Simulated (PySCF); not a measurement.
This PySCF input asks for the NMR shieldings of SMILES ClB(Cl)[C@H]1C=CC1, C4H5BCl2; the geometry comes from GFN2-xTB.

```python
import basis_set_exchange as bse
import numpy as np
from pyscf import gto, dft
from pyscf.prop import nmr

atoms = """
Cl    2.367981    1.106533   -0.355506
B     1.702373   -0.400295    0.132887
Cl    2.773837   -1.718225    0.402099
C     0.138847   -0.561328    0.320447
C    -0.583709    0.589475    0.997331
C    -1.322580    0.900450   -0.060746
C    -0.752133   -0.188553   -0.919582
H    -0.132093   -1.533691    0.737372
H    -0.475921    0.982488    1.990989
H    -2.062897    1.650150   -0.269800
H    -0.203922    0.146989   -1.797968
H    -1.448587   -0.974678   -1.203550
"""
names = dict.fromkeys(["Cl", "B", "C", "H"], "pcSseg-1")
basis = {el: gto.basis.parse(bse.get_basis(n, elements=[el], fmt="nwchem")) for el, n in names.items()}
mol = gto.M(atom=atoms, basis=basis, charge=0, verbose=0)
mf = dft.RKS(mol, xc="PBE0")
mf.grids.level = 2
mf.grids.alignment = dft.numint.BLKSIZE   # the property module wants whole blocks of grid points
mf.conv_tol = 1e-9
mf.kernel()

calc = nmr.RKS(mf)   # GIAO
C = mf.mo_coeff
Co = C[:, mf.mo_occ > 0]
resp = mf.gen_response(singlet=True, hermi=2)
def vind(x):   # induced exchange potential for any number of trial vectors
    d = np.einsum("pi,xij,qj->xpq", C, 2 * x.reshape(-1, C.shape[1], Co.shape[1]), Co, optimize=True)
    return np.einsum("xpq,pi,qj->xij", resp(d - d.transpose(0, 2, 1)), C, Co, optimize=True).ravel()
mo1, _ = nmr.rhf.solve_mo1(calc, with_cphf=vind)
sigma = calc.kernel(mo1)
for i, s in enumerate(sigma):   # ppm
    w = np.linalg.eigvalsh((s + s.T) / 2)
    print("%2d %-2s iso %8.1f  s11 %8.1f  s22 %8.1f  s33 %8.1f" % (i, mol.atom_pure_symbol(i), w.mean(), *w))
```

Question: Give the expected output.

Answer: 
```
 0 Cl iso    707.4  s11    402.9  s22    756.3  s33    963.0
 1 B  iso     36.3  s11    -11.2  s22     33.1  s33     87.0
 2 Cl iso    656.9  s11    371.3  s22    719.8  s33    879.7
 3 C  iso    140.8  s11    119.1  s22    141.5  s33    161.9
 4 C  iso     37.8  s11    -70.9  s22     35.5  s33    148.9
 5 C  iso     39.3  s11    -69.3  s22     37.4  s33    149.8
 6 C  iso    150.0  s11    136.0  s22    151.7  s33    162.3
 7 H  iso     28.5  s11     24.4  s22     29.4  s33     31.6
 8 H  iso     25.4  s11     24.3  s22     25.3  s33     26.8
 9 H  iso     25.2  s11     23.7  s22     24.8  s33     26.9
10 H  iso     29.2  s11     25.4  s22     29.8  s33     32.4
11 H  iso     28.8  s11     25.3  s22     26.7  s33     34.5
```

These numbers come from an equivalent density-fitted implementation of the same equations, which agrees with the script to about 0.01 ppm for H and up to a few tenths of a ppm for heavy atoms, so last digits may differ.

Size and cost of the density-fitted run: 158 basis functions, 19 s wall time on 1 thread of an Arm Neoverse V1, shared host; peak memory 0.73 GiB.
